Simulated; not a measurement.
Reaction (ligand exchange at a Ge–N bond): `[CH3][GeH2]/[N]=C\O` + CH₃OH → `C[O][GeH2][CH3]` + `N=CO`

Computed with an electronic-structure code on PBE0-D4/def2-TZVP structures; ΔE is electronic, products minus reactants. CCSD(T)/CBS adds triple-zeta CCSD(T) − MP2 to the extrapolated MP2 energy (def2 sets, frozen cores). This one scheme is used for every species. DFT in def2-TZVPP. B3LYP here is the variant with VWN-RPA as its local correlation; programs differ in this. For Ge outer-core shells are correlated without core-valence functions, which leaves a few kJ/mol of doubt a bond. Scalar relativity is left out up to krypton. One conformer a species, not always the lowest.

Task: Is it downhill or uphill in electronic energy at CCSD(T)/CBS, and by how much? (An estimate is asked.)

Result: the program gave: Downhill: ΔE = -31.2 kJ/mol.

Task: What do these levels give: PBE-D4, r2SCAN-D4, B3LYP-D4, ωB97X-V, ωB97M-V, B2PLYP, PBE, r2SCAN, PBE0, HF/def2-QZVPP, HF/CBS(def2), MP2/CBS(def2)? (Estimate.)

Result: Computed: PBE-D4 -28.3, r2SCAN-D4 -33.1, B3LYP-D4 -33.4, ωB97X-V -35.5, ωB97M-V -34.5, B2PLYP -34.3, PBE -29.8, r2SCAN -33.5, PBE0 -30.6, HF/def2-QZVPP -43.3, HF/CBS(def2) -43.3, MP2/CBS(def2) -29.3 kJ/mol.

Largest T1 diagnostic among the species: 0.014.

In def2-TZVPP, CCSD(T) changes the Hartree–Fock value by +10.8 kJ/mol (the triples alone add +2.2 kJ/mol) and MP2 changes it by +12.6 kJ/mol.

Wall-clock times of runs on species here (6 to 12 atoms): PBE-D4/def2-TZVPP single point (4 runs), 0.9 to 3.1 s each on 2 to 4 threads; CCSD(T)/def2-QZVPP single point (2 runs), 87 s to 9.2 min each on 2 threads. They ran on various Arm Neoverse and Intel Xeon processors (where recorded). Some hosts were shared, so the times are rough. The program was a development build.
